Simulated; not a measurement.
A set of 12 reactions (isomerisation), with CCSD(T)/CBS values in kJ/mol:

```csv
reaction,ΔE
`N[SiH](O)S[SiH3]` → `N[SiH2][SiH](O)S`,95.7
`O[SiH2]S[SiH3]` → `[SiH3]O[SiH2]S`,-41.1
`CB[NH][AlH2]` → `[CH3][AlH][BH]N`,117.1
`CC(C)(F)C=O` → `C/C=C(\F)OC`,82.8
`CCC(O)(F)F` → `CC(O)(F)CF`,48.7
`O[Si]1(F)CS1` → `OC1(F)[SiH2]S1`,392.8
`[AlH2]/[CH]=C1/C[SiH2]1` → `C=C=[C]([AlH2])[SiH3]`,-64.4
`C[SiH2]BCCl` → `CB([SiH3])CCl`,-7.4
`O=CC(O)[SiH3]` → `[SiH3]OC1CO1`,-20.8
`FB([SiH3])[SeH]` → `B[Se][SiH2]F`,-85.9
`CC(C)C(C)C(C)C` → `CCC(C)CC(C)C`,-10.0
`N[Si]1(F)C=CO1` → `FC1([SiH3])N=CO1`,494.4
```

Computed with an electronic-structure code on PBE0-D4/def2-TZVP structures; ΔE is electronic, products minus reactants. CBS: MP2 limit from def2 TZ/QZ plus the TZ coupled-cluster correction, frozen cores. Double bonds are as drawn, so ΔE can hold a change between cis and trans. Functionals use def2-TZVPP. B3LYP here is the variant with VWN-RPA as its local correlation; programs differ in this. For Se outer-core shells are correlated without core-valence functions, which leaves a few kJ/mol of doubt a bond. Scalar relativity is left out up to krypton. One conformer a species, not always the lowest. Close contacts that the SMILES don't draw, and that count in the energies: H···Al 1.95 Å in `CB[NH][AlH2]`; Cl···B 2.17 Å in `C[SiH2]BCCl`; Cl···B 2.32 Å in `CB([SiH3])CCl`.

Question: Give the mean, mean absolute and largest difference (level minus CCSD(T)/CBS, kJ/mol) for: PBE-D4, B3LYP-D4, PBE, r2SCAN, PBE0, B3LYP, MP2/def2-TZVPP, SCS-MP2/def2-TZVPP, CCSD/def2-TZVPP, CCSD(T)/def2-TZVPP, HF/def2-QZVPP, HF/CBS(def2), MP2/CBS(def2), CCSD/CBS(def2). (Best estimate.)

Answer: The calculation gave: 
```tsv
level	mean	mean absolute	largest
PBE-D4	-5.9	16.2	-45.9
B3LYP-D4	-4.9	8.4	-18.8
PBE	-6.8	17.0	-46.0
r2SCAN	-1.7	6.3	-17.4
PBE0	-3.9	10.6	-27.4
B3LYP	-6.4	10.0	-19.2
MP2/def2-TZVPP	2.7	4.6	11.0
SCS-MP2/def2-TZVPP	-0.8	3.9	-7.4
CCSD/def2-TZVPP	-1.4	3.1	-6.9
CCSD(T)/def2-TZVPP	-1.3	3.3	-14.5
HF/def2-QZVPP	-4.9	10.4	-30.9
HF/CBS(def2)	-4.9	10.5	-31.0
MP2/CBS(def2)	4.0	7.3	21.2
CCSD/CBS(def2)	0.0	2.4	7.6
```

The largest T1 diagnostic in the set is 0.015, for `FC1([SiH3])N=CO1` (customary mark 0.02).

CCSD(T)/CBS is a level of theory with its own doubt, and the functionals carry their triple-zeta basis error, so these figures describe this set and don't rank the functionals.

Wall-clock times of runs on species here (8 to 26 atoms): PBE-D4/def2-TZVPP single point (24 runs), 0.95 to 5.5 s each on 2 to 6 threads, plus one NVIDIA H100 GPU for 2 of the runs; B3LYP-D4/def2-TZVPP single point (24 runs), 1.9 to 12 s each on 2 to 6 threads, plus one NVIDIA H100 GPU for 2 of the runs; PBE0-D4/def2-TZVP relaxation (24 runs), 6.5 s to 2.4 min each on 2 to 6 threads, plus one NVIDIA H100 GPU for 2 of the runs; CCSD(T)/def2-TZVPP single point (24 runs), 22 s to 11 min each on 2 to 6 threads, plus one NVIDIA H100 GPU for 2 of the runs. They ran on various AMD EPYC, Arm Neoverse and Intel Xeon processors (where recorded). Some hosts and some GPUs were shared, so the times are rough. The program was a development build.
